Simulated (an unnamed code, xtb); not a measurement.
One start, two levels: Ga2Br4, start arrangement: trans-bent.

```xyz
6

Ga    -0.3770    -0.7992    -0.8412
Ga     0.3770     0.7992     0.8412
Br    -2.3150    -2.0163    -0.0447
Br     1.1780    -2.6501    -1.0081
Br    -1.1780     2.6501     1.0081
Br     2.3150     2.0163     0.0447
```
Charge 0, spin multiplicity 1.

With GFN2-xTB in xtb 6.7.1 the first stationary point (lowest mode 6i cm⁻¹, too soft to tell a minimum from a saddle) lies 21.3 kcal/mol below the start; the network of the start is kept, and the end is planar, 5 bonds (4 Br with 1 neighbour, 2 Ga with 3 neighbours), SMILES [Br][Ga]([Br])[Ga]([Br])[Br]; point group D2h.

Question: What does PBE0/def2-SVP, restricted (unnamed code) give from the same start?

Answer: The same connectivity: the first stationary point (lowest mode 8i cm⁻¹: a saddle on the very flat twist about the Ga–Ga bond, held there by the C2h symmetry of the start) lies 43.0 kcal/mol below the start; the network of the start is kept, and the end is planar, 5 bonds (4 Br with 1 neighbour, 2 Ga with 3 neighbours), SMILES [Br][Ga]([Br])[Ga]([Br])[Br]; point group D2h.
Bond lengths (Å): Ga1–Ga2 2.463, Ga1–Br3 2.285, Ga1–Br4 2.285, Ga2–Br5 2.285, Ga2–Br6 2.285; angles (°): Ga2–Ga1–Br3 121.8, Ga2–Ga1–Br4 121.8, Br3–Ga1–Br4 116.4, Ga1–Ga2–Br5 121.8, Ga1–Ga2–Br6 121.8, Br5–Ga2–Br6 116.4. PBE0: Another start of this set ends 0.76 kcal/mol lower at this level (three-dimensional, 5 bonds (4 Br with 1 neighbour, 2 Ga with 3 neighbours); that end against this one: another conformation, Br–Ga–Ga–Br torsions 90° against 0/180°; D2d). Bonds are judged by distance (1.2 times the sum of covalent radii, 1.32 for bridging hydrogen, 1.5 where pieces are held stiffly; atoms across a flat four-ring of two O, N, S or halogen bridges, and doubly bridged s-block atoms, are not joined).
